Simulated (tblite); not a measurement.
Triethyl borate, C6H15BO3.
Cartesian coordinates in Å at the GFN2-xTB level; atoms count from 1:
```xyz
25
C6H15BO3 angstrom
C      3.4655    0.4564    0.1741
C      2.3486    0.3780   -0.8597
O      1.3248   -0.4869   -0.4021
B      0.0160   -0.1171   -0.3481
O     -0.9078   -0.9965    0.1373
C     -0.5324   -2.2841    0.5896
C     -1.7672   -3.0025    1.1145
O     -0.3716    1.1156   -0.7782
C     -1.7212    1.5432   -0.7419
C     -1.8023    2.9514   -0.1660
H      3.0836    0.8621    1.1072
H      4.2631    1.0973   -0.1921
H      3.8655   -0.5358    0.3655
H      2.7337   -0.0367   -1.7992
H      1.9339    1.3710   -1.0555
H     -0.0835   -2.8415   -0.2413
H      0.2250   -2.1867    1.3764
H     -2.5140   -3.0760    0.3284
H     -2.1953   -2.4496    1.9465
H     -1.4991   -4.0008    1.4494
H     -2.3149    0.8451   -0.1446
H     -2.0995    1.5337   -1.7718
H     -1.1878    3.6283   -0.7539
H     -1.4420    2.9583    0.8595
H     -2.8320    3.2980   -0.1846
```

All values are computed: GFN2-xTB (tblite) harmonic vibrations without scaling, gas phase. The method is semi-empirical: single wavenumbers can be off by several per cent or more. One conformer, not necessarily the lowest. The optimisation stopped once no atom felt more than 0.01 eV/Å.

Lowest wavenumbers of the output (negative numbers stand for imaginary wavenumbers):
```
mode    cm-1
  1     -25.8
  2     -23.6
  3      15.4
  4      75.1
  5      92.1
  6     101.3
  7     141.7
  8     143.7
```

Is this structure a minimum?

Not by this Hessian. 2 modes are imaginary beyond 20i (26i and 24i cm⁻¹), so at this level the point lies at or near a saddle of order 2. The curvature is small, so loose convergence or finite differences may be the whole cause.

Which atoms move in the imaginary modes?

26i: C1 (methyl carbon) 34 %, H11 (methyl hydrogen) 11 %; 24i: C10 (methyl carbon) 31 %, C9 (sp3 carbon bound to oxygen) 10 %, H24 (methyl hydrogen) 10 %. These are shares of the mass-weighted motion.

What is the remedy?

Step along such a mode in both directions, optimise again with tighter thresholds and repeat the frequencies. The zero-point energy of this point (132.9 kcal/mol) counts the 67 real modes alone, and thermal corrections from it aren't those of a minimum.
